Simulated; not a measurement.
## Reading a saddle point

A first-order saddle point of C2H8Zn, closed shell, PBE0-D4/def2-TZVP, with one imaginary mode of 1498i cm⁻¹:

Zn1  (-0.226, -0.074, -0.445)
C2  (0.755, 1.403, 0.819)
C3  (-0.715, -1.946, -0.409)
H4  (0.144, 1.514, -0.571)
H5  (-0.343, 1.335, -1.528)
H6  (1.729, 0.934, 0.981)
H7  (0.935, 2.470, 0.653)
H8  (0.156, 1.317, 1.730)
H9  (-0.529, -2.384, 0.573)
H10  (-1.772, -2.068, -0.653)
H11  (-0.134, -2.499, -1.151)
(Å)

Basis: def2-TZVPP and def2-QZVPP; cores frozen in the correlated methods. The 3s and 3p shells of Cu and Zn are frozen; filled d shells are correlated. Extrapolation: Hartree–Fock as exp(−7.88 √X), correlation as X^−2.97.

Q: Which contacts change along the imaginary mode, and what lies on either side? (A judgement: the text doesn't fix the answer.)

A: The calculation gives: The step is C₂H₆Zn ([CH3][Zn][CH3]) + H₂ → CH₄Zn ([CH3][ZnH]) + CH₄, with the molecules in contact on both sides. Shortening one way: Zn1–H5, C2–H4; lengthening the same way: Zn1–C2, H4–H5.
```json
{"pair": "Zn1–H5", "one side (Å)": "3.12", "saddle (Å)": "1.78", "other side (Å)": "1.55"}
{"pair": "C2–H4", "one side (Å)": "3.74", "saddle (Å)": "1.52", "other side (Å)": "1.09"}
{"pair": "Zn1–C2", "one side (Å)": "1.94", "saddle (Å)": "2.18", "other side (Å)": "3.44"}
{"pair": "H4–H5", "one side (Å)": "0.75", "saddle (Å)": "1.09", "other side (Å)": "3.03"}
```

Q: Which side is lower, and how far does the saddle lie above each? (To be estimated.)

A: By the calculation: The side with Zn1–H5, C2–H4 short is lower by 39.2 kJ/mol; the saddle lies 217.1 kJ/mol above it and 177.9 kJ/mol above the other (CCSD(T) at an estimated basis limit (MP2 extrapolated from triple and quadruple zeta, plus CCSD(T) − MP2 in triple zeta); electronic energies).

The T1 diagnostic stays at or below 0.014.

Labels in which every atom is bracketed show which atoms are joined, not bond orders.

For scale, one of the runs: CCSD(T)/def2-TZVPP, 238 basis functions, launched by `dft run in.yaml --threads 8 --pin off --events-out ev --progress --plain --max-ram 19148MiB`. Hardware: 8 CPU threads of an Arm Neoverse V2, shared host. Wall time 44 s; peak host memory 4.4 GiB.
